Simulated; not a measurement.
`C=[N][GeH]([F])[Cl]`. Charge 0, multiplicity 1.

```json
{"atom": "C1", "x (Å)": "-1.206", "y (Å)": "0.574", "z (Å)": "-0.811"}
{"atom": "N2", "x (Å)": "-0.584", "y (Å)": "0.783", "z (Å)": "0.265"}
{"atom": "Ge3", "x (Å)": "0.797", "y (Å)": "-0.304", "z (Å)": "0.790"}
{"atom": "F4", "x (Å)": "2.204", "y (Å)": "0.693", "z (Å)": "0.810"}
{"atom": "Cl5", "x (Å)": "1.192", "y (Å)": "-1.857", "z (Å)": "-0.637"}
{"atom": "H6", "x (Å)": "-2.022", "y (Å)": "1.248", "z (Å)": "-1.091"}
{"atom": "H7", "x (Å)": "-0.992", "y (Å)": "-0.246", "z (Å)": "-1.511"}
{"atom": "H8", "x (Å)": "0.611", "y (Å)": "-0.891", "z (Å)": "2.185"}
```

Q: What are the harmonic wavenumbers in cm⁻¹ at PBE0-D4/def2-TZVP (finite differences of forces, unscaled)? (An estimate is asked.)

A: the program gave: 90, 138, 195, 230, 345, 424, 572, 616, 708, 720, 741, 1136, 1216, 1506, 1746, 2222, 3009, 3096.

Q: Is this a minimum?

A: Yes, all 18 modes are real.

Q: Give the ideal-gas thermochemistry at 298.15 K and 1 bar (rigid rotor, harmonic oscillator; point group C1, symmetry number 1).

A: Zero-point energy 111.9 kJ/mol; H(298) − E = 131.9 kJ/mol; entropy 348.1 J/(mol·K), of which translation 171.8, rotation 115.6, vibration 60.6; G(298) − E = 28.1 kJ/mol. Modes under 100 cm⁻¹ are hindered rotations or soft bends, so the harmonic entropy is rough.

Q: And at 400, 500, 600, 800 and 1000 K?

A: 
```csv
T (K),H − E (kJ/mol),S (J/mol/K),G − E (kJ/mol)
400,142.7,379.0,-9.0
500,154.4,405.2,-48.2
600,167.1,428.4,-89.9
800,194.7,468.0,-179.7
1000,224.4,501.1,-276.7
```

Q: Rotational constants (cm⁻¹)?

A: 0.1026, 0.08432, 0.05392.

Wall times of runs on this molecule (8 atoms): PBE0-D4/def2-TZVP relaxation, 28 s; PBE0-D4/def2-TZVP vibrational analysis, 76 s. They ran on 4 threads of Intel Xeon 6975P-C. The hosts were shared, and the program was a development build.
